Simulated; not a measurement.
Input:

Input:
```yaml
crystal:
  periodic: [false, false, false]
  atoms:
    - {symbol: Zn, position_ang: [0.29259555, -0.11009068, -0.18130292]}
    - {symbol: F, position_ang: [-0.68410736, 1.40534720, -0.75680500]}
    - {symbol: F, position_ang: [-0.29121115, -1.03837828, 1.36114807]}
basis:
  gaussian:
    orbitals: def2-TZVPD
hamiltonian:
  xc: {name: wB97X}
```

Task: What final total energy does it print?

Result: -1979.18831 Eh (wB97X/def2-TZVPD). The basis has 131 functions.
